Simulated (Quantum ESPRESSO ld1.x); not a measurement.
The caesium ion Cs3+, configuration [Kr] 4d10 5s2 5p3.5 6p0.5 (fractional occupations, a model configuration). Method: scalar-relativistic Kohn-Sham, LDA (Slater exchange, Perdew-Wang correlation), spin-polarised, spherical densities, point nucleus; open shells are filled with parallel spins first; computed with ld1.x of Quantum ESPRESSO 7.5.

X-ray form factor f0, the Fourier transform of the density (f0(0) = 52):

sin(theta)/lambda (1/angstrom)  f0 (electrons)
0.05                                    51.219
0.1                                     49.215
0.15                                    46.586
0.2                                     43.724
0.25                                    40.849
0.3                                     38.116
0.4                                     33.324
0.5                                     29.358
0.6                                     26.031
0.8                                     21.062
1                                       17.888
1.25                                    15.147
1.5                                     12.801
2                                        8.855

Timing: the calculation behind this took 0.78 s on one thread (processor not recorded).
